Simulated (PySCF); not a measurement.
[V(NCH)6]2+ holds V(II), d3, at total charge +2. The structure is a model geometry with rigid ligands and bond lengths from ionic radii and bond length changed to 0.92 of its base value, not a minimum; coordination octahedral, point group Oh, metal–donor distances 2.03 Å.

```
19

V     0.0000    0.0000    0.0000
N     0.0000    0.0000    2.0332
C     0.0000    0.0000    3.1832
H     0.0000    0.0000    4.2632
N     0.0000    0.0000   -2.0332
C     0.0000    0.0000   -3.1832
H     0.0000    0.0000   -4.2632
N     2.0332    0.0000    0.0000
C     3.1832    0.0000    0.0000
H     4.2632    0.0000    0.0000
N    -2.0332    0.0000    0.0000
C    -3.1832    0.0000    0.0000
H    -4.2632    0.0000    0.0000
N     0.0000    2.0332    0.0000
C     0.0000    3.1832    0.0000
H     0.0000    4.2632    0.0000
N     0.0000   -2.0332    0.0000
C     0.0000   -3.1832    0.0000
H     0.0000   -4.2632    0.0000
```

Method (PySCF 2.14, density fitting): CASSCF(3,5) with orbitals averaged over all microstates of the shell, strongly contracted NEVPT2 on the averaged canonical orbitals; basis x2c-TZVPall on the metal, x2c-SVPall elsewhere; spin-free X2C; gas phase; spin-orbit coupling by state interaction with the mean-field operator over all roots.

Problem. Which term lies lowest, and with what spin?

Solution. 4A2g (S = 3/2, orbital degeneracy 1), with 3.0 electrons in the lower (t2g-type) set and 0.0 in the upper (eg-type) set, by NEVPT2.

Problem. List the excited states of the same spin.

Solution. By NEVPT2: 4T2g at 24946 cm⁻¹ (401 nm); 4T1g at 32495 cm⁻¹ (308 nm); 4T1g at 51388 cm⁻¹. All are electric-dipole forbidden at this geometry.

Problem. Which is the lowest state of another spin?

Solution. 2Eg at 12745 cm⁻¹ by NEVPT2; CASSCF alone puts it at 14144 cm⁻¹ above the same ground state.

Problem. What ligand-field parameters describe the result?

Solution. At CASSCF level (the NEVPT2 levels don't fit a ligand-field model well): orbital energies 0, 0, 0, 21776, 21776 cm⁻¹; 10Dq = 21776 cm⁻¹; B = 812 cm⁻¹; C = 3210 cm⁻¹; B over its free-ion value at the same level 0.841; the fit misses the states by 962 cm⁻¹ rms, so splittings below that are unsure; ζ = 161 cm⁻¹ (free ion 174).

Problem. What magnetic behaviour follows?

Solution. The ground multiplet follows a spin Hamiltonian with S = 3/2, g = 1.988, 1.988, 1.988, D = 0 (spin-orbit part alone); the lowest levels hold 100 % of the spin-free ground state. μeff is 3.87 μB at 300 K and 3.85 μB at 10 K; the spin-only value is 3.88 μB.

NEVPT2 lifts 4T2g from 19278 to 24946 cm⁻¹; on the d shell alone it tends to overshoot states that fill the eg-type orbitals.

The job took 48 s on one thread of Arm Neoverse N1 (shared host), with 246 basis functions and a peak of 0.67 GiB, launched as `OMP_NUM_THREADS=1 python lf_run.py task.json out`.
